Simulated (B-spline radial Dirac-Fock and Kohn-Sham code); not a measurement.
# X-ray form factors of actinium in several charge states

Calculated with a B-spline atomic structure program, using relativistic Hartree-Fock (Dirac-Fock) wave functions, averaged over the configuration.

Configurations: Ac⁷⁹⁺ [He] 2s2 2p6; Ac⁸⁰⁺ [He] 2s2 2p5; Ac⁸²⁺ [He] 2s2 2p3; Ac⁸⁵⁺ [He] 2s2. The first column is f₀ of Ac⁷⁹⁺, the others are differences from it.

| s (Å⁻¹) | Ac⁷⁹⁺ | Δ Ac⁸⁰⁺ | Δ Ac⁸²⁺ | Δ Ac⁸⁵⁺ |
| --- | --- | --- | --- | --- |
| 0 | 10.000 | -1.000 | -3.000 | -6.000 |
| 0.05 | 9.999 | -1.000 | -3.000 | -6.000 |
| 0.1 | 9.998 | -1.000 | -2.999 | -5.998 |
| 0.15 | 9.995 | -0.999 | -2.998 | -5.996 |
| 0.2 | 9.991 | -0.999 | -2.997 | -5.994 |
| 0.25 | 9.986 | -0.998 | -2.995 | -5.990 |
| 0.3 | 9.980 | -0.997 | -2.993 | -5.986 |
| 0.35 | 9.973 | -0.997 | -2.990 | -5.980 |
| 0.4 | 9.964 | -0.995 | -2.987 | -5.974 |
| 0.45 | 9.955 | -0.994 | -2.983 | -5.968 |
| 0.5 | 9.944 | -0.993 | -2.979 | -5.960 |
| 0.6 | 9.920 | -0.990 | -2.970 | -5.942 |
| 0.7 | 9.892 | -0.986 | -2.960 | -5.922 |
| 0.8 | 9.859 | -0.982 | -2.947 | -5.898 |
| 0.9 | 9.822 | -0.977 | -2.934 | -5.871 |
| 1 | 9.780 | -0.972 | -2.918 | -5.842 |
| 1.1 | 9.735 | -0.966 | -2.901 | -5.809 |
| 1.2 | 9.686 | -0.960 | -2.883 | -5.774 |
| 1.4 | 9.576 | -0.946 | -2.842 | -5.694 |
| 1.6 | 9.451 | -0.931 | -2.796 | -5.605 |
